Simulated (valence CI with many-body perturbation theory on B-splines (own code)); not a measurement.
Values are calculated unless marked as measured or tabulated.
## Sensitivity of CI+MBPT for Fl109+

Level of theory: valence CI with perturbative core correlation (CI+MBPT): three valence electrons over a frozen Dirac-Fock core [He], a basis of 6 s, 6 p, 5 d, 3 f, 1 g functions for each j, with the one-electron correlation potential Σ1 (screened to all orders), the two-electron term Σ2, the three-electron term Σ3, Breit, model QED; selected single and double excitations, second order for the rest, scaled by the run's own slope (own B-spline code, finite nucleus).

The last digits are not significant, and no measured levels were compared; by estimate large intervals hold to a few tenths of a per cent, small ones and those within an open d or f shell to about a per cent. The start configuration was taken from a lighter ion of the sequence.

The reference run has the lowest level (2s^2 2p1/2) J=1/2 and an ionisation energy of 56170.1 eV. Its largest variational space holds 3101 state functions.

Levels are named by their leading jj configuration (3d3/2^4 stands for four electrons in 3d with j = 3/2), which in mixed levels can hold well under half, so a name can repeat and another be missing. Letters in brackets count levels of one name in rising energy.

Changed runs:
A. averaging of valence orbitals over low configurations on → off; box radius (bohr) 0.53062 → 0.81
B. screening of Σ1 on → off
C. natural orbitals for correlation on → off
D. size limit of the variational space 10000 → 300; second order for the rest on → off (bad on purpose)

Excitation energies of the reference run in eV, and shifts in cm⁻¹:

```csv
Level,Reference,A,B,C,D
(2s 2p1/2^2) J=1/2,484,+157,-7.8,+5062,+504
(2s^2 2p3/2) J=3/2,12669,-52,+7.5,-17240,+1870
(2s 2p1/2 2p3/2) J=3/2 [a],12952,+13,-0.2,-19521,+511
(2s 2p1/2 2p3/2) J=5/2,12984,-29,-0.3,-20773,+84
(2s 2p1/2 2p3/2) J=3/2 [b],13144,-32,-0.2,-15518,+2662
(2s 2p1/2 2p3/2) J=1/2,13151,+19,-0.2,-16757,+3140
(2p1/2^2 2p3/2) J=3/2,13629,+114,-7.9,-9428,+3410
(2s 2p3/2^2) J=5/2,25664,-67,+7.6,-30488,-624
(2s 2p3/2^2) J=1/2,25877,+12,+7.6,-24080,+2555
(2s 2p3/2^2) J=3/2,25880,-77,+7.5,-25068,+2165
(2p1/2 2p3/2^2) J=3/2,26188,-13,-0.5,-28437,+2638
(2p1/2 2p3/2^2) J=5/2,26197,-86,-0.5,-26867,-45
Ionisation energy (eV),56170.1,+0.0016,+0.0003,-3.6,-0.35
```

Timing: 5 timed runs behind this needed 1.5 to 3.4 s of wall time each (median 3 s), on one thread of Arm Neoverse V2. The hosts were shared, so the times are rough.
